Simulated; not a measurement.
Values are calculated unless marked as measured or tabulated.
Task: Species: the meitnerium ion Mt0.9+. Configuration: [Hg] 5f14 6p(up 3, down 2.1) 6d7 7s2 (fractional occupations, a model configuration). Code: a radial shooting solver on a logarithmic mesh with Libxc functionals. Model: scalar-relativistic Kohn-Sham, BLYP, spin-polarised, spherical densities, finite nucleus; open shells are filled with parallel spins first (spin-orbit coupling, left out, can overturn this in heavy ions); Fermi nuclear charge, rms radius 6.02 fm (estimated from 0.836 A^(1/3) + 0.57 fm). Some entries of the table are withheld. Estimate them.

orbital  occ.  eigenvalue (hartree)  <r> (bohr)  <r^2> (bohr^2)
1s up       1             -6559.568     0.01033       0.0001548
1s down     1             -6559.566     0.01033       0.0001548
2s up       1             -1317.750     0.04335        0.002259
2s down     1             -1317.745     0.04335        0.002259
2p up       3             -1009.467     0.04306        0.002285
2p down     3             -1009.462     0.04306        0.002285
3s up       1             -350.5687      0.1129         0.01464
3s down     1             -350.5659      0.1129         0.01464
3p up       3             -267.9631      0.1216         0.01721
3p down     3             -267.9602      0.1216         0.01721
3d up       5             -214.7728      0.1120         0.01464
3d down     5             -214.7688      0.1120         0.01464
4s up       1             -98.65466      0.2410         0.06555
4s down     1             -98.64935      0.2410         0.06555
4p up       3             -71.89166      0.2683         0.08172
4p down     3             -71.88665      0.2683         0.08171
4d up       5             -51.63782      0.2770         0.08813
4d down     5             -51.63214      0.2770         0.08813
4f up       7             -32.39697      0.2639         0.08040
4f down     7             -32.39155      0.2639         0.08039
5s up       1             -25.01427      0.4785          0.2559
5s down     1             -25.00223      0.4785          0.2560
5p up       3             -16.18385      0.5508          0.3404
5p down     3             -16.17316      0.5508          0.3403
5d up       5              -8.91854      0.6250          0.4426
5d down     5              -8.90664      0.6246          0.4419
6s up       1              -4.54333      0.9978           1.109
6s down     1              -4.49364      0.9940           1.101
6p up       3              -2.27626         (1)           1.750
5f up       7              -2.25930      0.7747          0.7026
5f down     7              -2.23519      0.7707          0.6946
6p down   2.1              -2.20223         (2)           1.743
7s up       1                   (3)       2.492           6.980
6d up       5              -0.57764       1.833           3.883
7s down     1                   (4)       2.559           7.376
6d down     2              -0.50591       1.881           4.125

Result: 
(1) 6p up <r> (bohr): 1.250
(2) 6p down <r> (bohr): 1.247
(3) 7s up eigenvalue (hartree): -0.59617
(4) 7s down eigenvalue (hartree): -0.55280

Time and hardware: the run behind this needed 0.28 s (wall time) on one thread (processor not recorded).
